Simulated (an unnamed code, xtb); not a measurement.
Molecule: sum formula ScO$_{2}$H$_{2}$, net charge 0, doublet state. The spin state was set by rule; other spins were not relaxed. SMILES: [OH][Sc][OH]

Atoms: Sc1, O2, H3, O4, H5. Bonds: Sc1-O2, Sc1-O4, O2-H3, O4-H5.

Optimised bond lengths (Å) and angles (degrees) at several levels: GFN-FF with xtb; GFN2-xTB with xtb; SVWN5/def2-TZVP with the unnamed code; r2SCAN/def2-TZVP with the unnamed code; B3LYP-D3(BJ)/def2-TZVP with the unnamed code; PBE0/def2-TZVP with the unnamed code; wB97X-V/def2-TZVP with the unnamed code.

| coordinate | GFN-FF | GFN2-xTB | SVWN5/def2-TZVP | r2SCAN/def2-TZVP | B3LYP-D3(BJ)/def2-TZVP | PBE0/def2-TZVP | wB97X-V/def2-TZVP |
|---|---|---|---|---|---|---|---|
| Sc1-O2 | 1.791 | 1.774 | 1.828 | 1.856 | ? | 1.850 | 1.861 |
| O2-H3 | 0.973 | 0.955 | 0.966 | 0.956 | 0.956 | 0.953 | 0.954 |
| O2-Sc1-O4 | 179.7 | 179.4 | 123.8 | 124.1 | ? | 128.6 | 131.5 |
| Sc1-O2-H3 | 179.6 | 178.9 | 160.3 | 159.3 | 161.8 | 161.8 | 164.1 |

Task: Fill in the missing entries.

Result: 
- Sc1-O2, B3LYP-D3(BJ)/def2-TZVP: 1.862
- O2-Sc1-O4, B3LYP-D3(BJ)/def2-TZVP: 129.6
